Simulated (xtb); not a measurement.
Someone meant to compute GFN2-xTB harmonic frequencies and thermochemistry with xtb for formamidinium, CH₅N₂, charge +1, singlet.

Input for xtb:
```
$ xtb mol.xyz --gfn 2 --chrg 1 --uhf 0 --hess --json

# file mol.xyz
8

N      1.19087729     0.25981827    -0.01156146
C      0.02075647    -0.44562901     0.09836673
N     -1.10619630     0.10471342    -0.19009279
H      1.21897227     1.16171929    -0.26539816
H      2.04131155    -0.30250763     0.27120011
H      0.06112220    -1.41610646     0.64052262
H     -1.29181133     1.08187086    -0.54665151
H     -2.03240370    -0.39108638    -0.05385068
```

The log (banner, timings and long lists left out):

```
   ID    Z sym.   atoms
    1    7 N      1, 3
    2    6 C      2
    3    1 H      4-8

           -------------------------------------------------
          |                Calculation Setup                |
           -------------------------------------------------

           -------------------------------------------------
          |                 G F N 2 - x T B                 |
           -------------------------------------------------

          ...................................................
          :                      SETUP                      :
          :.................................................:
          :  # basis functions                  17          :
          :  # atomic orbitals                  17          :
          :  # shells                           11          :
          :  # electrons                        18          :
          :  max. iterations                   250          :
          :  Hamiltonian                  GFN2-xTB          :
          :  restarted?                      false          :
          :  GBSA solvation                  false          :
          :  PC potential                    false          :
          :  electronic temp.          300.0000000     K    :
          :  accuracy                    1.0000000          :
          :  -> integral cutoff          0.2500000E+02      :
          :  -> integral neglect         0.1000000E-07      :
          :  -> SCF convergence          0.1000000E-05 Eh   :
          :  -> wf. convergence          0.1000000E-03 e    :
          :  Broyden damping             0.4000000          :
          :  net charge                          1          :
          :  unpaired electrons                  0          :
          ...................................................

 iter      E             dE          RMSdq      gap      omega  full diag
   1    -10.1740665 -0.101741E+02  0.453E+00    3.98       0.0  T
   2    -10.2137634 -0.396969E-01  0.294E+00    5.18       1.0  T
   3    -10.2223372 -0.857378E-02  0.155E+00    4.70       1.0  T
   4    -10.2230461 -0.708876E-03  0.286E-01    4.90       1.0  T
   5    -10.2231601 -0.114063E-03  0.735E-02    4.85       1.0  T
   6    -10.2231795 -0.193626E-04  0.265E-02    4.85       1.3  T
   7    -10.2231797 -0.200170E-06  0.507E-03    4.85       7.0  T
   8    -10.2231798 -0.967807E-07  0.157E-03    4.85      22.5  T
   9    -10.2231798 -0.333920E-08  0.168E-04    4.85     210.2  T
[...]
         :: total energy             -10.079023353731 Eh    ::
[...]
       1    263.48    -0.48854 ( 99.87%)    -0.56372 (  0.13%)    -0.48864
   ------------------------------------------------------------------------

   temp. (K)  partition function   enthalpy   heat capacity  entropy
                                   cal/mol     cal/K/mol   cal/K/mol   J/K/mol
 298.15  VIB   1.56                  572.543      5.680      2.809
         ROT  0.124E+05              888.752      2.981     21.713
         INT  0.194E+05             1461.295      8.661     24.522
         TR   0.293E+27             1481.254      4.968     37.325
         TOT                        2942.5491    13.6290    61.8470   258.7680

       T/K    H(0)-H(T)+PV         H(T)/Eh          T*S/Eh         G(T)/Eh
   ------------------------------------------------------------------------
    298.15    0.468925E-02    0.695420E-01    0.293855E-01    0.401565E-01
   ------------------------------------------------------------------------

         :::::::::::::::::::::::::::::::::::::::::::::::::::::
         ::                  THERMODYNAMIC                  ::
         :::::::::::::::::::::::::::::::::::::::::::::::::::::
         :: total free energy         -10.038866852025 Eh   ::
         ::.................................................::
         :: total energy              -10.079023353732 Eh   ::
         :: zero point energy           0.064852768647 Eh   ::
         :: G(RRHO) w/o ZPVE           -0.024696266939 Eh   ::
         :: G(RRHO) contrib.            0.040156501707 Eh   ::
         :::::::::::::::::::::::::::::::::::::::::::::::::::::
imag cut-off (cm-1) :    5.00
 found            1  significant imaginary frequency
 writing imag mode distorted coords to xtbhess.xyz
 for further optimization.

           -------------------------------------------------
          | TOTAL ENERGY              -10.079023353732 Eh   |
          | TOTAL ENTHALPY            -10.009481334643 Eh   |
          | TOTAL FREE ENERGY         -10.038866852025 Eh   |
          | GRADIENT NORM               0.188209448976 Eh/α |
          | HOMO-LUMO GAP               4.847854467328 eV   |
           -------------------------------------------------
########################################################################
[WARNING] Runtime exception occurred
-1- hessian_numhess: Hessian on incompletely optimized geometry!
########################################################################

normal termination of xtb
```

**Question.** Read the mistake off the input and the log, and give the fix.

**Answer.** --hess was run on a geometry that wasn't optimised (a GFN2-xTB geometry with the atoms displaced at random by about 0.06 Å a coordinate). The run ends without an error, but with the wrong result: -10.07902 Eh against -10.09767 Eh for the correct input (11.70 kcal/mol). Signs: gap 4.85 eV in place of 5.34 eV; gradient norm 0.188 Eh/bohr in place of 0.001 Eh/bohr. Mend: use --ohess.
```diff
-$ xtb mol.xyz --gfn 2 --chrg 1 --uhf 0 --hess --json
+$ xtb mol.xyz --gfn 2 --chrg 1 --uhf 0 --ohess --json
```
